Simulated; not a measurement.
Correlation energies from several functionals, in hartree. Species: Rh44+ 1s1; Mo41+ 1s1; Ar [Ar]. Method: non-relativistic Kohn-Sham, exchange-only LDA, spin-polarised, spherical densities, point nucleus; computed with a radial shooting solver on a logarithmic mesh with Libxc functionals. Every spin shell is full or empty, so the densities are truly spherical. Functionals are evaluated on that one density, not self-consistently.

functional       Rh44+       Mo41+        Ar
PW92         -0.071536   -0.070507   -1.4215
PZ           -0.072455   -0.071409   -1.4195
Chachiyo     -0.071338   -0.070298   -1.3957
PBE         -0.0060124  -0.0060177  -0.70168
PBEsol      -0.0086182  -0.0086236  -0.81494
LYP                  0           0  -0.75078
r2SCAN               0           0  -0.69789
Tao-Mo               0           0  -0.64738

Time and hardware: 3 timed runs behind this took 0.07 to 0.18 s of wall time each, on one thread (processor not recorded).
